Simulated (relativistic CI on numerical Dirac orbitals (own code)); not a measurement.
## The 65-electron sequence from At XXI to Lr XXXIX

These numbers are calculated, not measured: Dirac-Coulomb-Breit CI, orbitals from a KLI potential per configuration, model QED (radiative potential, 1s self-energy scaled to tabulated hydrogen-like ionisation energies), unscaled Slater integrals (own radial code, finite nucleus).

Configuration list (outside the closed core [Kr] 4d10): 4f14 5s2 5p3, 4f13 5s2 5p4, 4f14 5s 5p4, 4f14 5s2 5p2 5d, 4f11 5s2 5p6, 4f9 5s2 5p6 6s2, 4f14 5s 5p3 5d. Double excitations out of closed p, d and f shells are left out; levels of such configurations are missing from the list, as are those of other unlisted configurations, and high levels can miss mixing partners.

Energies above each ion's lowest level, in eV. Levels are followed by their leading LS label, which can pass from one level to another where the coupling changes.

```
       Ion  4f14 5s2 5p3 2P°_3/2  4f14 5s2 5p3 4S°_3/2  4f14 5s2 5p3 2D°_5/2  4f14 5s2 5p3 2P°_1/2  4f14 5s2 5p2 5d 2D_3/2
    At XXI                     0                34.108                37.221                41.897                  81.005
   Rn XXII                     0                37.526                40.718                45.494                  84.309
  Fr XXIII                     0                41.184                44.454                49.329                    87.6
   Ra XXIV                     0                45.093                48.438                53.412                  90.881
    Ac XXV                     0                49.267                52.686                57.758                  94.155
   Th XXVI                     0                53.716                57.209                62.379                  97.423
  Pa XXVII                     0                58.461                62.024                67.291                  100.69
  Cm XXXII                     0                87.117                91.012                96.763                     117
 Bk XXXIII                     0                93.961                97.919                103.77                  120.26
  Cf XXXIV                     0                101.22                105.24                111.18                  123.53
   Es XXXV                     0                108.92                   113                119.04                  126.81
  Fm XXXVI                     0                117.09                121.22                127.36                  130.08
 Md XXXVII                     0                125.74                129.93                136.16                  133.37
No XXXVIII                     0                134.91                139.15                145.48                  136.65
  Lr XXXIX                     0                144.62                148.91                155.34                  139.95
```

The lowest level keeps the configuration 4f14 5s2 5p3 and J = 3/2 throughout.

Between Z = 100 and 103 the energy of 4f14 5s2 5p3 4S°_3/2 follows a local power law Z^7.1. For orientation: electrostatic splittings inside a shell grow about linearly with the screened charge, excitations that change n as its square, and fine structure as its fourth power; written in Z itself the exponents are larger, since the screened charge grows faster in proportion.

Cost: 15 timed runs behind this needed 0.82 to 0.9 s of wall time each (median 0.84 s), on one thread of Arm Neoverse N1. The hosts were shared, so the times are rough.
